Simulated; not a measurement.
Results of a calculation; reference values are marked as such.
Q: The hassium ion Hs9+ is in [Hg] 5f14 6p5. Level of theory: scalar-relativistic Kohn-Sham, BLYP, spin-polarised, spherical densities, finite nucleus; Fermi nuclear charge, rms radius of each element as measured or else 0.836 A^(1/3) + 0.57 fm (a radial shooting solver on a logarithmic mesh with Libxc functionals). Open shells are filled with parallel spins first. One electron is removed from 6p, 6s, 5f, 5d in turn, with full relaxation. Which removal costs least, and what does each cost?

A: 6p 174.11 eV; 5f 179.55 eV; 6s 237.28 eV; 5d 357.06 eV. The 6p electron leaves first.

Run times: 5 timed runs behind this needed 0.79 to 0.9 s of wall time each (median 0.83 s), on one thread (processor not recorded).
